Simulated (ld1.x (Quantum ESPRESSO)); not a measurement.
**Before and after: TM potential for radium (Ra)**

- Element: radium
- Generator: ld1.x (Quantum ESPRESSO) 7.5
- Type: norm-conserving Troullier–Martins (Kleinman–Bylander form)
- Functional: PBE
- Relativity: scalar-relativistic
- Frozen core: [Xe] 4f14 5d10 6s2
- Valence charge: 8
- Reference configuration: 6p6 6d0 7s2 7p0
- Partial waves: 7s (bound): rc 4.20 bohr; 6p (bound): rc 2.90 bohr; 6d (bound, empty): rc 3.70 bohr
- Local potential: all-electron potential smoothed inside 3.40 bohr (lloc = -1)
- Core correction: Bessel-smoothed model core inside 2.85 bohr

All-electron outer shells of the reference configuration (PBE, scalar-relativistic, ld1.x):

```csv
shell,level (eV),outermost node (bohr),outermost maximum (bohr)
5d,-69.20,0.46,0.88
6s,-34.97,0.86,1.53
6p,-16.58,0.98,1.84
7s,-3.28,2.00,4.10
6d,-1.31,1.22,3.03
7p,-1.01,2.56,5.74
```

Change: wave 6p (bound): rc 2.90 bohr becomes 6p (bound): rc 4.26 bohr.

Cutoffs: the cutoffs (Ry, on a coarse ladder) from which the occupation-weighted sum of valence levels, in a spherical-Bessel basis at the reference potential, stays within 10 and 1 mRy of its value at 400 Ry; they do not see the model core or the augmentation charge, which bear on the density cutoff. Errors are all-electron minus pseudo energies relative to the spin-unpolarised reference configuration.

How do hardness, ghosts and transferability respond?

The potential gets softer (15 Ry and 18 Ry → 8 Ry and 10 Ry); both files keep a bound ghost (s); of the 6 tests that both files solve, the error grows in 0 and shrinks in 1 by more than 15 % and 0.3 meV (median size 4.1 → 3.2 meV). A larger radius leaves more room for a smooth pseudo-wave, so fewer plane waves are needed.

```tsv
quantity	base	changed
cutoff, loose	15 Ry	8 Ry
cutoff, tight	18 Ry	10 Ry
bound ghosts	s	s
tests counted (converged, no solver errors)	6 of 7	6 of 7
error for 6p6 6d0 7s1 7p0, meV [ΔE 5.45 eV]	-1.0	-0.8
error for 6p6 6d0 7s0 7p0, meV [ΔE 15.59 eV]	-4.6	-2.8
error for 6p6 6d0 7s1.5 7p0, meV [ΔE 2.17 eV]	-0.5	-0.5
error for 6p6 6d0.5 7s1.5 7p0, meV [ΔE 0.99 eV]	-3.7	-3.6
error for 6p6 6d0 7s0 7p1, meV [ΔE 8.50 eV]	+152	+166
error for 6p6 6d0 7s1 7p1, meV [ΔE 2.34 eV]	+80	+89
```

Base: Tests not counted: 6p5 6d0 7s2 7p0 (solver errors, printed error -210 eV). Changed file: Tests not counted: 6p5 6d0 7s2 7p0 (solver errors, printed error -213 eV). A true bound ghost makes a file unfit for plane-wave use even where its test errors are small: the radial tests pick states by their node count and pass the ghost by. Where a test does run into it, the solver fails or the error is huge.

Cost: of two timed runs behind this, the shorter took 3 s of wall time and the longer 3.9 s, on one thread (processor not recorded).
